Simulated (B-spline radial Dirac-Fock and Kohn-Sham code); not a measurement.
Model: Dirac-Fock (average of configuration) total-energy differences with a finite nucleus, the Breit interaction including its frequency dependence, and self-energy and vacuum-polarisation corrections. Program: a B-spline atomic structure program. Free atoms and ions in their tabulated ground configurations, energies from the vacuum level.

Q: Order these levels by binding energy, lowest first.
A. Es⁶⁺ 2s
B. Se⁷⁺ 1s
C. Mo⁺ 1s
D. Ag⁺ 1s
E. No²⁺ 2p3/2
F. Sn⁷⁺ 1s

A: B (12799.1 eV), C (20014.7 eV), E (21870.3 eV), D (25530.2 eV), A (26891.7 eV), F (29327.1 eV).

Values without a named source are computed, but for edge energies of neutral atoms, which are taken from tables.
